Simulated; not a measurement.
Pa+, 90 electrons, occupied as [Rn] 5f2 7s2 (the NIST ground configuration). Method: scalar-relativistic Kohn-Sham, AM05, spin-unpolarised, spherical densities, finite nucleus; Fermi nuclear charge, rms radius 5.6995 fm; computed with a radial shooting solver on a logarithmic mesh with Libxc functionals.

Radial electron density D(r) = 4 pi r^2 rho(r):

```
   r/bohr * D(r) (the largest magnitude, 176, reaches the edge; | marks zero)
 0.002288 |                 *
  0.00315 |                       *
 0.004304 |                              *
 0.005927 |                                     *
 0.008097 |                                        *
  0.01115 |                                       *
  0.01536 |                                   *
  0.02098 |                                    *
  0.02889 |                                             *
  0.03947 |                                                      *
  0.05435 |                                                   *
  0.07485 |                                           *
   0.1023 |                                                  *
   0.1408 |                                                 *
   0.1924 |                                 *
   0.2649 |                                    *
   0.3648 |                               *
   0.4984 |               *
   0.6864 |           *
   0.9377 |       *
    1.291 |   *
    1.764 | *
     2.43 |*
    3.346 *
    4.571 *
    6.295 *
      8.6 *
```

D(r) has 4 maxima, at r = 0.00877, 0.0431, 0.120, 0.296 bohr, and minima at 0.0176, 0.0761, 0.212 bohr, inside which lie 1.84, 10.87, 30.04 electrons.

The calculation behind this took 0.24 s (wall time) on one thread (processor not recorded).
